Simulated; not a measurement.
BH5N2Si (`N[SiH]1BN1`). Charge 0, multiplicity 1.

```
atom    x (Å)    y (Å)    z (Å)
  N1   1.1839  -1.2458  -0.2299
 Si2   0.3815   0.2437  -0.4162
  B3  -1.5052   0.5596  -0.3460
  N4  -0.7492   0.8424   0.7847
  H5   2.1629  -1.3090  -0.0093
  H6   0.7017  -2.1209  -0.1206
  H7   1.4388   1.2213  -0.7666
  H8  -2.6646   0.6185  -0.6086
  H9  -0.9498   1.1901   1.7124
```

(1) What are the harmonic wavenumbers in cm⁻¹ at PBE0-D4/def2-TZVP (finite differences of forces, unscaled)? (Estimate.)

(2) Is this a minimum?

(3) Give the ideal-gas thermochemistry at 298.15 K and 1 bar (rigid rotor, harmonic oscillator; point group C1, symmetry number 1).

(4) And at 400, 500, 600, 800 and 1000 K?

## Answers

(1) Computed: 225, 261, 269, 334, 552, 637, 652, 689, 783, 860, 868, 907, 954, 1080, 1332, 1576, 2234, 2676, 3561, 3621, 3722.

(2) Yes, all 21 modes are real.

(3) Zero-point energy 166.2 kJ/mol; H(298) − E = 183.4 kJ/mol; entropy 302.2 J/(mol·K), of which translation 162.2, rotation 102.6, vibration 37.4; G(298) − E = 93.3 kJ/mol.

(4) 
| T (K) | H − E (kJ/mol) | S (J/mol/K) | G − E (kJ/mol) |
| --- | --- | --- | --- |
| 400 | 193.7 | 331.9 | 61.0 |
| 500 | 205.6 | 358.2 | 26.4 |
| 600 | 218.6 | 382.0 | -10.6 |
| 800 | 247.4 | 423.3 | -91.2 |
| 1000 | 278.8 | 458.2 | -179.5 |

Wall-clock times of runs on this molecule (9 atoms): PBE0-D4/def2-TZVP relaxation, 24 s; PBE0-D4/def2-TZVP vibrational analysis, 90 s. They ran on 2 threads of Arm Neoverse V2. The hosts were shared, so the times are rough. The program was a development build.
